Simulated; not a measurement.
## Nudged elastic band run: CH6BOSi, charge +1

The input (input.yaml):

```yaml
crystal:
  periodic: [false, false, false]
  atoms:
    - { symbol: C, position_ang: [-1.036502, 1.664439, -1.077732] }
    - { symbol: O, position_ang: [-0.254975, 0.693447, -0.866123] }
    - { symbol: B, position_ang: [0.576941, -0.3697, -0.571967] }
    - { symbol: Si, position_ang: [0.527516, -1.21682, 1.29787] }
    - { symbol: H, position_ang: [-2.031387, 1.453476, -1.465862] }
    - { symbol: H, position_ang: [-0.681827, 2.670524, -0.861368] }
    - { symbol: H, position_ang: [1.28141, -0.701995, -1.472839] }
    - { symbol: H, position_ang: [0.295157, -2.675237, 1.062754] }
    - { symbol: H, position_ang: [-0.563662, -0.569922, 2.09133] }
    - { symbol: H, position_ang: [1.887329, -0.948222, 1.863948] }
total_charge: 1
basis:
  gaussian: { orbitals: "6-31G" }
hamiltonian:
  xc: r2scan
  dispersion: d4
neb:
  order_check: false
  images: 5
  f_tol: 0.05
  max_iterations: 60
  final_atoms:
    - { symbol: C, position_ang: [-0.74401545, 1.73224483, -0.98610818] }
    - { symbol: O, position_ang: [-0.68197561, 0.52623928, -0.61862824] }
    - { symbol: B, position_ang: [0.58497592, -0.21019908, -0.0864504] }
    - { symbol: Si, position_ang: [0.115434, -1.52616394, 1.30169065] }
    - { symbol: H, position_ang: [-1.70129726, 2.0972282, -1.35218133] }
    - { symbol: H, position_ang: [0.13683986, 2.37808527, -0.93681666] }
    - { symbol: H, position_ang: [0.83310963, -1.09011212, -0.91373297] }
    - { symbol: H, position_ang: [1.19261604, -2.3627908, 1.91802572] }
    - { symbol: H, position_ang: [-1.25009539, -2.06968557, 1.60124032] }
    - { symbol: H, position_ang: [1.51440826, 0.52514395, 0.07297209] }
  initial_path:
    images:
      - { positions_ang: [[-1.036502, 1.664439, -1.077732], [-0.254975, 0.693447, -0.866123], [0.576941, -0.3697, -0.571967], [0.527516, -1.21682, 1.29787], [-2.031387, 1.453476, -1.465862], [-0.681827, 2.670524, -0.861368], [1.28141, -0.701995, -1.472839], [0.295157, -2.675237, 1.062754], [-0.563662, -0.569922, 2.09133], [1.887329, -0.948222, 1.863948]] }
      - { positions_ang: [[-0.99406929, 1.62465037, -1.02393465], [-0.20466059, 0.66382443, -0.8308842], [0.6034891, -0.36441977, -0.5439137], [0.49546415, -1.21139381, 1.34001722], [-1.98439646, 1.42100993, -1.42205092], [-0.66315051, 2.63168596, -0.78830828], [1.34389337, -0.73880488, -1.37478606], [0.28822208, -2.66130958, 1.10755001], [-0.63192181, -0.57268743, 2.05769387], [1.74712997, -0.79256523, 1.47862771]] }
      - { positions_ang: [[-0.95163657, 1.58486175, -0.97013731], [-0.15434619, 0.63420186, -0.79564539], [0.6300372, -0.35913954, -0.5158604], [0.46341229, -1.20596761, 1.38216443], [-1.93740592, 1.38854386, -1.37823984], [-0.64447402, 2.59284793, -0.71524856], [1.40637674, -0.77561475, -1.27673313], [0.28128717, -2.64738216, 1.15234601], [-0.70018163, -0.57545286, 2.02405775], [1.60693093, -0.63690847, 1.09330743]] }
      - { positions_ang: [[-0.90920386, 1.54507312, -0.91633996], [-0.10403178, 0.60457929, -0.76040659], [0.6565853, -0.35385931, -0.4878071], [0.43136044, -1.20054142, 1.42431165], [-1.89041538, 1.35607778, -1.33442875], [-0.62579753, 2.55400989, -0.64218883], [1.4688601, -0.81242463, -1.17868019], [0.27435225, -2.63345473, 1.19714202], [-0.76844144, -0.57821829, 1.99042162], [1.4667319, -0.4812517, 0.70798714]] }
      - { positions_ang: [[-0.85414105, 1.60746369, -0.93959604], [-0.29667973, 0.57846595, -0.71314714], [0.6327155, -0.30597257, -0.35402153], [0.32605163, -1.30908226, 1.38343798], [-1.82737601, 1.60312792, -1.34034628], [-0.37158506, 2.49536835, -0.74039811], [1.25694328, -0.90498713, -1.09036445], [0.58044018, -2.54323342, 1.43743658], [-0.92899275, -1.07537405, 1.86069452], [1.48262402, -0.14578649, 0.49631546]] }
      - { positions_ang: [[-0.79907825, 1.66985426, -0.96285211], [-0.48932767, 0.55235261, -0.66588769], [0.60884571, -0.25808583, -0.22023597], [0.22074281, -1.4176231, 1.34256432], [-1.76433663, 1.85017806, -1.3462638], [-0.1173726, 2.43672681, -0.83860738], [1.04502646, -0.99754962, -1.00204871], [0.88652811, -2.45301211, 1.67773115], [-1.08954407, -1.57252981, 1.73096742], [1.49851614, 0.18967873, 0.28464377]] }
      - { positions_ang: [[-0.74401545, 1.73224483, -0.98610818], [-0.68197561, 0.52623928, -0.61862824], [0.58497592, -0.21019908, -0.0864504], [0.115434, -1.52616394, 1.30169065], [-1.70129726, 2.0972282, -1.35218133], [0.13683986, 2.37808527, -0.93681666], [0.83310963, -1.09011212, -0.91373297], [1.19261604, -2.3627908, 1.91802572], [-1.25009539, -2.06968557, 1.60124032], [1.51440826, 0.52514395, 0.07297209]] }
```

Run as:

```bash
$ dft run input.yaml --threads 1 --pin off --max-ram 2048MiB --backend cpu --events-out ev --progress --plain --runs-dir out
```

Output, in part (warnings, iteration lines, the closing report on the highest movable image, with atoms numbered from 0):

```
NEB end point (image 0): max|allowed force component| = 1.195e-2 eV/Å (the criterion of neb.relax_end_points is 1.000e-2)
NEB end point (image 6): max|allowed force component| = 2.137e-2 eV/Å (the criterion of neb.relax_end_points is 1.000e-2)
NEB iter   1: max|band force component| = 6.402e0 eV/Å  barrier→ = 3.6089 eV  barrier← = 3.3713 eV  Δτ_max = 0.1955 Å  (178 SCF iters)
NEB iter   2: max|band force component| = 2.553e0 eV/Å  barrier→ = 1.6320 eV  barrier← = 1.3944 eV  Δτ_max = 0.1934 Å  (142 SCF iters)
NEB iter   3: max|band force component| = 1.737e0 eV/Å  barrier→ = 1.1431 eV  barrier← = 0.9055 eV  Δτ_max = 0.1939 Å  (144 SCF iters)
NEB iter   4: max|band force component| = 2.135e0 eV/Å  barrier→ = 0.9186 eV  barrier← = 0.6810 eV  Δτ_max = 0.1018 Å  (139 SCF iters)
NEB iter   5: max|band force component| = 1.559e0 eV/Å  barrier→ = 0.7211 eV  barrier← = 0.4835 eV  Δτ_max = 0.0999 Å  (133 SCF iters)
NEB iter   6: max|band force component| = 1.001e0 eV/Å  barrier→ = 0.6729 eV  barrier← = 0.4353 eV  Δτ_max = 0.0996 Å  (136 SCF iters)
NEB iter   7: max|band force component| = 1.089e0 eV/Å  barrier→ = 0.6606 eV  barrier← = 0.4230 eV  Δτ_max = 0.0504 Å  (133 SCF iters)
NEB iter   8: max|band force component| = 1.096e0 eV/Å  barrier→ = 0.6355 eV  barrier← = 0.3979 eV  Δτ_max = 0.0250 Å  (135 SCF iters)
NEB iter   9: max|band force component| = 6.947e-1 eV/Å  barrier→ = 0.6090 eV  barrier← = 0.3714 eV  Δτ_max = 0.0503 Å  (134 SCF iters)
NEB iter  10: max|band force component| = 1.256e0 eV/Å  barrier→ = 0.6735 eV  barrier← = 0.4359 eV  Δτ_max = 0.0253 Å  (136 SCF iters)
NEB iter  11: max|band force component| = 5.373e-1 eV/Å  barrier→ = 0.6013 eV  barrier← = 0.3637 eV  Δτ_max = 0.0502 Å  (136 SCF iters)
NEB iter  12: max|band force component| = 5.153e-1 eV/Å  barrier→ = 0.5655 eV  barrier← = 0.3279 eV  Δτ_max = 0.0250 Å  (134 SCF iters)
NEB iter  13: max|band force component| = 7.397e-1 eV/Å  barrier→ = 0.5504 eV  barrier← = 0.3128 eV  Δτ_max = 0.0125 Å  (134 SCF iters)
NEB iter  14: max|band force component| = 6.023e-1 eV/Å  barrier→ = 0.5379 eV  barrier← = 0.3003 eV  Δτ_max = 0.0125 Å  (129 SCF iters)
NEB iter  15: max|band force component| = 3.581e-1 eV/Å  barrier→ = 0.5274 eV  barrier← = 0.2899 eV  CI = image 3  Δτ_max = 0.0250 Å  (116 SCF iters)
NEB iter  16: max|band force component| = 2.774e-1 eV/Å  barrier→ = 0.5379 eV  barrier← = 0.3003 eV  CI = image 3  Δτ_max = 0.0501 Å  (123 SCF iters)
NEB iter  17: max|band force component| = 5.992e-1 eV/Å  barrier→ = 0.5460 eV  barrier← = 0.3084 eV  CI = image 3  Δτ_max = 0.0251 Å  (123 SCF iters)
NEB iter  18: max|band force component| = 4.165e-1 eV/Å  barrier→ = 0.5473 eV  barrier← = 0.3097 eV  CI = image 3  Δτ_max = 0.0251 Å  (129 SCF iters)
NEB iter  19: max|band force component| = 3.072e-1 eV/Å  barrier→ = 0.5464 eV  barrier← = 0.3088 eV  CI = image 3  Δτ_max = 0.0125 Å  (129 SCF iters)
NEB iter  20: max|band force component| = 1.921e-1 eV/Å  barrier→ = 0.5451 eV  barrier← = 0.3075 eV  CI = image 3  Δτ_max = 0.0250 Å  (127 SCF iters)
NEB iter  21: max|band force component| = 1.904e-1 eV/Å  barrier→ = 0.5408 eV  barrier← = 0.3032 eV  CI = image 3  Δτ_max = 0.0250 Å  (132 SCF iters)
NEB iter  22: max|band force component| = 1.712e-1 eV/Å  barrier→ = 0.5391 eV  barrier← = 0.3015 eV  CI = image 3  Δτ_max = 0.0500 Å  (128 SCF iters)
NEB iter  23: max|band force component| = 1.954e-1 eV/Å  barrier→ = 0.5326 eV  barrier← = 0.2950 eV  CI = image 3  Δτ_max = 0.0500 Å  (128 SCF iters)
NEB iter  24: max|band force component| = 2.130e-1 eV/Å  barrier→ = 0.5288 eV  barrier← = 0.2912 eV  CI = image 3  Δτ_max = 0.0974 Å  (123 SCF iters)
NEB iter  25: max|band force component| = 2.218e-1 eV/Å  barrier→ = 0.5241 eV  barrier← = 0.2865 eV  CI = image 3  Δτ_max = 0.0426 Å  (130 SCF iters)
NEB iter  26: max|band force component| = 1.902e-1 eV/Å  barrier→ = 0.5202 eV  barrier← = 0.2826 eV  CI = image 3  Δτ_max = 0.0300 Å  (124 SCF iters)
NEB iter  27: max|band force component| = 1.493e-1 eV/Å  barrier→ = 0.5161 eV  barrier← = 0.2785 eV  CI = image 3  Δτ_max = 0.1006 Å  (125 SCF iters)
NEB iter  28: max|band force component| = 9.040e-1 eV/Å  barrier→ = 0.5136 eV  barrier← = 0.2760 eV  CI = image 3  Δτ_max = 0.0499 Å  (129 SCF iters)
NEB iter  29: max|band force component| = 1.931e-1 eV/Å  barrier→ = 0.5127 eV  barrier← = 0.2751 eV  CI = image 3  Δτ_max = 0.0686 Å  (124 SCF iters)
NEB iter  30: max|band force component| = 4.182e-2 eV/Å  barrier→ = 0.5123 eV  barrier← = 0.2747 eV  CI = image 3  Δτ_max = 0.0000 Å  (250 SCF iters)
Total energy: -11720.86659974 eV, -430.7339028519 hartree
Atom 0 at    -0.822993     1.615508    -0.947470 Å, force     0.010639     0.022976    -0.013108 eV/Å
Atom 1 at    -0.507100     0.395472    -1.067176 Å, force     0.031663    -0.005911    -0.007368 eV/Å
Atom 2 at     0.380772    -0.639247    -0.584088 Å, force    -0.017596     0.001385     0.002347 eV/Å
Atom 3 at     0.201338    -1.352134     1.206596 Å, force     0.003335     0.000321     0.005532 eV/Å
Atom 4 at    -1.646656     1.977185    -1.557702 Å, force    -0.011569    -0.009849     0.009925 eV/Å
Atom 5 at    -0.272997     2.264247    -0.261807 Å, force    -0.012628    -0.004638     0.009092 eV/Å
Atom 6 at     1.223585    -0.970824    -1.348078 Å, force    -0.003163    -0.004832     0.000197 eV/Å
Atom 7 at     1.158196    -2.400365     1.634950 Å, force    -0.003016    -0.002037     0.000543 eV/Å
Atom 8 at    -0.844646    -0.830716     2.128303 Å, force    -0.000323     0.000714    -0.001032 eV/Å
Atom 9 at     1.130501    -0.059135     0.796484 Å, force     0.002658     0.001871    -0.006129 eV/Å
Dipole moment:    -0.211544     0.633071    -0.038263 e Å
```

The forces met the threshold. A vibrational analysis at the climbing image gives one clearly imaginary mode, 530i cm⁻¹: a first-order saddle point. The orbitals stay closed-shell, which can raise the energy where a bond breaks towards radicals; this wasn't checked here. Limits of this set-up: no polarisation functions, the dipole of an ion depends on the origin.

Final band (atoms are numbered from 1 in the order of the input):

```json
{"image": "0", "path coordinate (Å)": "0.00", "energy (eV)": "0.00", "Si4–H10 (Å)": "1.50", "B3–H10 (Å)": "2.83"}
{"image": "1", "path coordinate (Å)": "0.99", "energy (eV)": "0.01", "Si4–H10 (Å)": "1.50", "B3–H10 (Å)": "2.81"}
{"image": "2", "path coordinate (Å)": "1.99", "energy (eV)": "0.14", "Si4–H10 (Å)": "1.52", "B3–H10 (Å)": "2.50"}
{"image": "3", "path coordinate (Å)": "2.98", "energy (eV)": "0.51", "Si4–H10 (Å)": "1.64", "B3–H10 (Å)": "1.67"}
{"image": "4", "path coordinate (Å)": "3.79", "energy (eV)": "0.36", "Si4–H10 (Å)": "2.27", "B3–H10 (Å)": "1.25"}
{"image": "5", "path coordinate (Å)": "4.59", "energy (eV)": "0.27", "Si4–H10 (Å)": "2.62", "B3–H10 (Å)": "1.21"}
{"image": "6", "path coordinate (Å)": "5.40", "energy (eV)": "0.24", "Si4–H10 (Å)": "2.77", "B3–H10 (Å)": "1.20"}
```

Run time: 8.5 min on 1 thread of Arm Neoverse V2, with other jobs on the host, peak memory 0.12 GiB.
